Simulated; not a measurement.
Consider the ligand exchange at the In–O bond: `C[CH2][In]([OH])[SH]` + H–F → `C[CH2][In]([F])[SH]` + H₂O.

Gas-phase electronic energies from the program, PBE0-D4/def2-TZVP geometries. CBS: MP2 limit from def2 TZ/QZ plus the TZ coupled-cluster correction, frozen cores. This one scheme is used for every species. def2 core potentials past Kr. For In outer-core shells are correlated without core-valence functions, which leaves a few kJ/mol of doubt a bond. One conformer a species, not always the lowest.

| level | ΔE (kJ/mol) |
| --- | --- |
| CCSD(T)/def2-TZVPP | -33.6 |
| SCS-MP2/def2-QZVPP | -35.2 |

Question: What does CCSD(T)/CBS give? (Estimate.)

Answer: Computed: -35.4 kJ/mol. The listed levels differ from it by 1.8, 0.2 kJ/mol.

Largest T1 diagnostic among the species: 0.014.

The D4 term adds +3.0 kJ/mol with B3LYP and +1.7 kJ/mol with PBE0; it sums over pairs of atoms, weighted by their polarisabilities, and B3LYP, whose exchange is more repulsive, gets the larger term. In def2-TZVPP, CCSD(T) changes the Hartree–Fock value by +16.2 kJ/mol (the triples alone add +2.1 kJ/mol) and MP2 changes it by +20.1 kJ/mol.

B3LYP here is the variant with VWN-RPA as its local correlation; programs differ in this.

CCSD(T)/CBS has its own doubt, a few kJ/mol and more with outer-core shells, so smaller differences from it don't rank the levels.

Wall times of runs on species here (2 to 12 atoms): CCSD(T)/def2-QZVPP single point (2 runs), 0.75 to 1.4 s each on 2 threads; PBE0-D4/def2-TZVP relaxation (4 runs), 0.76 s to 4.1 min each on 2 to 4 threads, plus one NVIDIA H100 GPU for one of the runs. The processor was AMD EPYC 7R13 (where recorded). Some hosts and some GPUs were shared, so the times are rough. The program was a development build.
